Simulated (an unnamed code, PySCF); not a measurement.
B(Br)(vinyl)(NH2) (C2H5BBrN), SMILES C=CB(N)Br. Atoms are numbered in the order given.

```xyz
10

B     -0.5648     0.1410    -0.2559
Br     0.9521    -0.0511     0.9462
C     -0.6108    -0.7307    -1.5469
C     -1.7513    -1.1535    -2.1086
H      0.3357    -1.0587    -1.9929
H     -1.7660    -1.7917    -2.9984
H     -2.7312    -0.8966    -1.6892
N     -1.5608     1.0450     0.0961
H     -1.5467     1.5777     0.9555
H     -2.3478     1.2384    -0.5100
```

Geometry optimised at PBE0-D3(BJ)/def2-SVP. The structure was generated by enumeration, and PubChem lists no compound with its InChIKey, so it may never have been made. The values are those of a single conformer.

Two levels are set side by side: PBE-D3(BJ)/def2-SVP (unnamed code) and PBE0-D3(BJ)/def2-SVP (unnamed code). Each level has its own optimised geometry; the coordinates shown are those of the second. Frequencies come from the Hessian of PySCF at each geometry. Differences are taken from unrounded values.

```csv
quantity,PBE0-D3(BJ)
mean bond length (Å),1.283
bond B1–Br2 (Å),1.945
bond B1–C3 (Å),1.559
bond B1–N8 (Å),1.390
bond C3–C4 (Å),1.340
bond C3–H5 (Å),1.096
bond C4–H6 (Å),1.095
bond C4–H7 (Å),1.096
bond N8–H9 (Å),1.011
bond N8–H10 (Å),1.012
highest harmonic wavenumber (cm⁻¹),3741
mean harmonic wavenumber (cm⁻¹),1374
zero-point energy (kcal/mol),47.13
```

Task: What does PBE-D3(BJ) give, and how far is it from PBE0-D3(BJ)? (The exact figures need the calculation; the answer reports its results.)

Result: 
```tsv
quantity	PBE-D3(BJ)	PBE-D3(BJ) minus PBE0-D3(BJ)
mean bond length (Å)	1.291	0.009
bond B1–Br2 (Å)	1.956	0.011
bond B1–C3 (Å)	1.562	0.003
bond B1–N8 (Å)	1.400	0.010
bond C3–C4 (Å)	1.351	0.011
bond C3–H5 (Å)	1.105	0.008
bond C4–H6 (Å)	1.103	0.008
bond C4–H7 (Å)	1.105	0.008
bond N8–H9 (Å)	1.020	0.009
bond N8–H10 (Å)	1.021	0.009
highest harmonic wavenumber (cm⁻¹)	3619	-123
mean harmonic wavenumber (cm⁻¹)	1328	-46
zero-point energy (kcal/mol)	45.56	-1.57
```

Exact exchange shortens and stiffens bonds; PBE has none. Differences between two approximate levels are no errors against the true value.
